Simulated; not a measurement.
Values are calculated unless marked as measured or tabulated.
Species: Am2+. Configuration: [Hg] 5f7 6p5 6d1 (not the ground configuration). Code: a radial shooting solver on a logarithmic mesh with Libxc functionals. Model: Dirac Kohn-Sham, PBE, spin-unpolarised, spherical densities, finite nucleus; open shells fill j = l - 1/2 first; Fermi nuclear charge, rms radius 5.9048 fm.

Unscreened Slater integrals over Kohn-Sham orbitals (eV). Large and small components are both included. Empty in this configuration: 6d5/2.

| integral | value |
|---|---|
| F0(6d3/2,6d3/2) | 9.3883 |
| F2(6d3/2,6d3/2) | 4.9731 |
| F0(6d3/2,5f7/2) | 11.469 |
| F2(6d3/2,5f7/2) | 3.9677 |
| G3(6d3/2,5f7/2) | 1.9041 |
| G5(6d3/2,5f7/2) | 1.4096 |
| F0(6d3/2,5f5/2) | 11.528 |
| F2(6d3/2,5f5/2) | 3.8829 |
| G1(6d3/2,5f5/2) | 2.4687 |
| G3(6d3/2,5f5/2) | 1.7917 |
| F0(6d3/2,6p3/2) | 10.877 |
| F2(6d3/2,6p3/2) | 5.2669 |
| G1(6d3/2,6p3/2) | 6.0035 |
| G3(6d3/2,6p3/2) | 3.7385 |
| F0(6d3/2,6d5/2) | 9.1760 |
| F2(6d3/2,6d5/2) | 4.8542 |
| G2(6d3/2,6d5/2) | 4.8437 |
| G4(6d3/2,6d5/2) | 3.2150 |
| F0(5f7/2,5f7/2) | 18.763 |
| F2(5f7/2,5f7/2) | 9.1297 |
| F4(5f7/2,5f7/2) | 5.8912 |
| F6(5f7/2,5f7/2) | 4.2996 |
| F0(5f7/2,5f5/2) | 19.050 |
| F2(5f7/2,5f5/2) | 9.2822 |
| F4(5f7/2,5f5/2) | 5.9948 |
| G2(5f7/2,5f5/2) | 9.2705 |
| G4(5f7/2,5f5/2) | 5.9888 |
| G6(5f7/2,5f5/2) | 4.3731 |
| F0(5f7/2,6p3/2) | 15.268 |
| F2(5f7/2,6p3/2) | 6.8020 |
| G2(5f7/2,6p3/2) | 4.6783 |
| G4(5f7/2,6p3/2) | 3.4062 |
| F0(5f7/2,6d5/2) | 11.040 |
| F2(5f7/2,6d5/2) | 3.6649 |
| F4(5f7/2,6d5/2) | 1.9706 |
| G1(5f7/2,6d5/2) | 2.3184 |
| G3(5f7/2,6d5/2) | 1.6824 |
| G5(5f7/2,6d5/2) | 1.2510 |
| F0(5f5/2,5f5/2) | 19.350 |
| F2(5f5/2,5f5/2) | 9.4488 |
| F4(5f5/2,5f5/2) | 6.1096 |
| F0(5f5/2,6p3/2) | 15.409 |
| F2(5f5/2,6p3/2) | 6.7630 |
| G2(5f5/2,6p3/2) | 4.5155 |
| G4(5f5/2,6p3/2) | 3.3087 |
| F0(5f5/2,6d5/2) | 11.093 |
| F2(5f5/2,6d5/2) | 3.5800 |
| F4(5f5/2,6d5/2) | 1.8984 |
| G1(5f5/2,6d5/2) | 2.1369 |
| G3(5f5/2,6d5/2) | 1.5760 |
| G5(5f5/2,6d5/2) | 1.1785 |
| F0(6p3/2,6p3/2) | 13.690 |
| F2(6p3/2,6p3/2) | 7.4861 |
| F0(6p3/2,6d5/2) | 10.523 |
| F2(6p3/2,6d5/2) | 4.9493 |
| G1(6p3/2,6d5/2) | 5.4079 |
| G3(6p3/2,6d5/2) | 3.3768 |
| F0(6d5/2,6d5/2) | 8.9803 |
| F2(6d5/2,6d5/2) | 4.7606 |
| F4(6d5/2,6d5/2) | 3.1588 |

Time and hardware: the calculation behind this took 0.23 s (wall time) on one thread (processor not recorded).
